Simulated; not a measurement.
The nobelium ion No2+, 100 electrons, occupied as [Rn] 5f14 (the NIST ground configuration). Method: scalar-relativistic Kohn-Sham, PBE, spin-polarised, spherical densities, point nucleus; hard spherical wall at 3.5 bohr; computed with a radial shooting solver on a logarithmic mesh with Libxc functionals.

Unscreened Slater integrals over Kohn-Sham orbitals (eV). They are taken over the spin-up orbitals. Empty in this configuration: 6d.

F0(5f,5f): 24.019
F2(5f,5f): 11.816
F4(5f,5f): 7.6881
F6(5f,5f): 5.6371
F0(5f,6p): 18.383
F2(5f,6p): 7.8640
G2(5f,6p): 4.9765
G4(5f,6p): 3.6798
F0(5f,6s): 21.611
G3(5f,6s): 6.5712
F0(5f,5d): 27.872
F2(5f,5d): 13.340
F4(5f,5d): 8.6531
G1(5f,5d): 16.053
G3(5f,5d): 9.9372
G5(5f,5d): 7.1015
F0(5f,6d): 14.988
F2(5f,6d): 5.1687
F4(5f,6d): 2.7792
G1(5f,6d): 2.7814
G3(5f,6d): 2.1872
G5(5f,6d): 1.6745
F0(6p,6p): 16.108
F2(6p,6p): 8.8773
F0(6p,6s): 17.720
G1(6p,6s): 10.675
F0(6p,5d): 19.699
F2(6p,5d): 6.2758
G1(6p,5d): 1.7206
G3(6p,5d): 1.6512
F0(6p,6d): 13.926
F2(6p,6d): 7.2575
G1(6p,6d): 8.2444
G3(6p,6d): 5.2786
F0(6s,6s): 20.285
F0(6s,5d): 23.951
G2(6s,5d): 4.1117
F0(6s,6d): 14.698
G2(6s,6d): 3.9591
F0(5d,5d): 34.109
F2(5d,5d): 18.003
F4(5d,5d): 12.290
F0(5d,6d): 15.621
F2(5d,6d): 3.5917
F4(5d,6d): 1.5209
G0(5d,6d): 0.62442
G2(5d,6d): 0.80516
G4(5d,6d): 0.69039
F0(6d,6d): 12.704
F2(6d,6d): 7.3378
F4(6d,6d): 5.1018

Cost: the calculation behind this took 0.44 s on one thread (processor not recorded).
